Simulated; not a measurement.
Pb XII, configuration [Xe] 4f(5/2: 6, 7/2: 7) 5d(3/2: 4, 5/2: 0) (not the ground configuration). All-electron calculation, Dirac Kohn-Sham, BLYP, spin-unpolarised, spherical densities, finite nucleus; Fermi nuclear charge, rms radius 5.5012 fm. Program: a radial shooting solver on a logarithmic mesh with Libxc functionals.

Normalised radial functions P(r) = r R(r) (large component), r in bohr:

r           5s1/2    5d3/2    5d5/2
0.001217   0.1147   0.0001   0.0000
0.001831   0.1496   0.0001   0.0000
0.002753   0.1887   0.0003   0.0002
0.004173   0.2259   0.0009   0.0005
0.006275   0.2449   0.0025   0.0015
0.009437   0.2210   0.0067   0.0047
0.01431    0.1182   0.0181   0.0141
0.02151   -0.0753   0.0463   0.0386
0.03235   -0.3002   0.1094   0.0963
0.04904   -0.3599   0.2290   0.2108
0.07375   -0.0309   0.3771   0.3614
0.1109     0.4717   0.4099   0.4136
0.1681     0.3102   0.0870   0.1207
0.2528    -0.5830  -0.4739  -0.4407
0.3802    -0.5094  -0.5294  -0.5498
0.5763     0.8763   0.3291   0.2657
0.8667     1.2822   1.1028   1.0741
1.303      0.5109   0.8781   0.9012
1.976      0.0546   0.2489   0.2684
2.971      0.0011   0.0194   0.0222

5s1/2: eigenvalue -332.48 eV, 4 radial nodes at r = 0.0187, 0.0755, 0.195, 0.449 bohr, <r> = 0.820 bohr, 90 % of the charge inside 1.16 bohr. 5d3/2: eigenvalue -196.47 eV, 2 radial nodes at r = 0.180, 0.506 bohr, <r> = 1.05 bohr, 90 % of the charge inside 1.51 bohr. 5d5/2 (empty): eigenvalue -192.35 eV, 2 radial nodes at r = 0.184, 0.518 bohr, <r> = 1.07 bohr, 90 % of the charge inside 1.54 bohr.

The run behind this needed 0.16 s of wall time on one thread (processor not recorded).
